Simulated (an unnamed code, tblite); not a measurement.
Forces on [closo-2,10-CNB8]+ (CH10B8N⁺) at its r2SCAN-D4/def2-SVP geometry. Total charge 1; singlet.

The xTB rows come from tblite.

GFN1-xTB (tblite), largest force 1.52 eV/Å:

```xyz
20
positions Å, forces eV/Å
B     1.403   -0.566    0.240    1.376   -0.260    0.496
C    -0.806   -0.550   -0.910   -1.253   -0.061   -0.714
B     0.730    0.230   -1.286    0.530    0.698   -1.237
B     0.953    1.180    0.209    0.748    0.560   -0.056
B     0.269    0.036    1.507    0.264   -0.251    0.863
B    -0.659    1.142   -0.721   -0.291    0.518   -0.619
B     0.575   -1.452   -0.977    0.313   -0.638   -0.397
B    -1.367   -0.043    0.623   -0.764   -0.274    0.279
N    -0.512    1.259    0.840   -0.578    0.896    0.486
B    -0.230   -1.378    0.537   -0.563   -1.131    0.837
H     2.514   -0.877    0.552   -0.450    0.129   -0.123
H    -1.588   -0.872   -1.605    0.290    0.106    0.246
H     1.111    0.520   -2.381   -0.122   -0.122    0.426
H     1.658    2.125    0.367   -0.375   -0.343    0.026
H     0.437    0.082    2.684   -0.105    0.109   -0.486
H    -1.284    1.964   -1.310    0.206   -0.328    0.330
H     0.791   -2.382   -1.684   -0.152    0.441    0.309
H    -2.497   -0.066    0.992    0.467    0.110   -0.167
H    -0.853    2.065    1.372    0.272   -0.551   -0.343
H    -0.645   -2.419    0.951    0.185    0.392   -0.156
```

GFN2-xTB (tblite), largest force 0.76 eV/Å:

```
B 0.698 -0.086 0.292
C -0.585 0.007 -0.302
B 0.025 0.267 -0.570
B -0.220 0.106 0.146
B -0.134 0.250 -0.018
B 0.084 -0.006 0.292
B 0.026 -0.011 0.004
B 0.214 0.211 0.046
N -0.014 -0.096 -0.092
B -0.395 -0.435 0.226
H -0.573 0.117 -0.199
H 0.327 0.050 0.216
H -0.143 -0.231 0.561
H -0.380 -0.450 -0.020
H -0.084 0.045 -0.581
H 0.275 -0.420 0.310
H -0.168 0.545 0.392
H 0.550 0.039 -0.211
H 0.211 -0.391 -0.234
H 0.287 0.490 -0.257
```

PBE-D4/def2-TZVP (unnamed code), largest force 0.27 eV/Å:

```
B 0.056 -0.049 -0.014
C -0.066 -0.097 -0.120
B 0.029 -0.005 -0.072
B 0.151 0.053 -0.050
B 0.060 -0.099 0.122
B -0.056 0.111 -0.159
B 0.054 -0.038 -0.005
B -0.172 -0.084 0.062
N -0.073 0.211 0.147
B -0.014 -0.076 0.009
H -0.150 0.046 -0.039
H 0.081 0.037 0.076
H -0.038 -0.027 0.138
H -0.088 -0.127 -0.023
H -0.018 -0.011 -0.155
H 0.078 -0.100 0.068
H -0.027 0.125 0.096
H 0.137 -0.002 -0.044
H 0.000 0.004 0.004
H 0.055 0.129 -0.039
```

Wall time with 20 atoms in the input: PBE-D4/def2-TZVP single point in the unnamed code, 14 s on 6 threads, on Intel Xeon at 2.5 GHz. The hosts were shared, so the times are rough. The unnamed code was a development build.
